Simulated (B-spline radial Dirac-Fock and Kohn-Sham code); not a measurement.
**Np¹⁹⁺: scattering cross sections and density moments**

System: Np¹⁹⁺, configuration [Xe] 4f14 5d6.

Method: configuration-average Dirac-Fock orbitals. Computed with an atomic code on a B-spline grid.

```
Sum of ⟨r⟩                          : 24.13 bohr
Sum of ⟨r²⟩                         : 13.12 bohr²
Sum of ⟨1/r⟩                        : 787.27 per bohr
Langevin diamagnetic susceptibility : -10.4 × 10⁻⁶ cm³/mol
Lamb shielding (α²/3)Σ⟨1/r⟩         : 13970 ppm
```

Coherent scattering is the Thomson cross section weighted by f₀², without anomalous dispersion; incoherent scattering is Klein-Nishina weighted by S. The Lamb formula is the non-relativistic shielding expression. Electron correlation is left out. A dash stands where the photon energy is too low for the approximation behind that column; near and below the binding energies the other columns are rough too.

| hν (keV) | coherent (b) | incoherent (b) | incoherent per electron (b) |
| --- | --- | --- | --- |
| 1 | 3612 | – | – |
| 2 | 3523 | – | – |
| 8.0478 | 2402 | 6.439 | 0.0870 |
| 17.4793 | 1220 | 14.33 | 0.194 |
| 20 | 1046 | 15.86 | 0.214 |
| 30 | 622.9 | 20.52 | 0.277 |
| 200 | 30.25 | 26.94 | 0.364 |
| 500 | 5.642 | 20.62 | 0.279 |

Incoherent scattering overtakes coherent scattering between 200 and 500 keV.
